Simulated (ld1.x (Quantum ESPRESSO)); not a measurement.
**Configuration tests for boron (PAW)**

B, PAW, made with ld1.x (Quantum ESPRESSO) 7.5 (PBEsol, scalar-relativistic). Core [He], reference 2s2 2p1. Waves: 2s (bound): rcut 1.00, rcutus 1.40 bohr; 2s channel at -0.15 Ry: rcut 1.00, rcutus 1.40 bohr; 2p (bound): rcut 3.85, rcutus 4.10 bohr; 2p channel at 1.4 Ry: rcut 3.85, rcutus 4.10 bohr; 3d channel at -0.1 Ry: rcut 3.05, rcutus 3.75 bohr. Local part: all-electron potential smoothed inside 3.60 bohr (lloc = -1). Core correction: a·sin(br)/r model core, default radius (ld1.x builds one for every PAW set, though the input has nlcc=.false.). Augmentation charge: PSQ, inside the norm-conserving radii.

Energies are relative to the spin-unpolarised reference configuration 2s2 2p1; without spin polarisation the order of configurations can differ from experiment.

Its overlap operator is not positive definite in a basis up to 400 Ry (lowest eigenvalue s -27.45), so the file is unfit for use: the generalised eigenproblem breaks down once the basis is large enough, and its test numbers describe a broken file.

```json
{"valence configuration": "2s2 2p0", "charge": "+1", "ΔE all-electron (eV)": "8.139", "error AE − PS (meV)": "-51"}
{"valence configuration": "2s1 2p0", "charge": "+2", "ΔE all-electron (eV)": "33.401", "error AE − PS (meV)": "-60"}
{"valence configuration": "2s2 2p0.5", "charge": "+0.5", "ΔE all-electron (eV)": "2.855", "error AE − PS (meV)": "-7.5"}
{"valence configuration": "2s0 2p3", "charge": "0", "ΔE all-electron (eV)": "11.657", "error AE − PS (meV)": "-3.6"}
{"valence configuration": "2s2 2p1.3", "charge": "-0.3", "ΔE all-electron (eV)": "-0.724", "error AE − PS (meV)": "-1.2"}
{"valence configuration": "2s1 2p2", "charge": "0", "ΔE all-electron (eV)": "5.819", "error AE − PS (meV)": "-11"}
{"valence configuration": "2s1 2p1", "charge": "+1", "ΔE all-electron (eV)": "14.264", "error AE − PS (meV)": "-2.5"}
```

Levels in the configuration 2s2 2p0:

```csv
level,all-electron (eV),pseudo (eV)
2s,-19.378,-19.364
```

The ghost test of this file was not conclusive.

Run time: the run behind this took 1.9 s of wall time on one thread (processor not recorded).
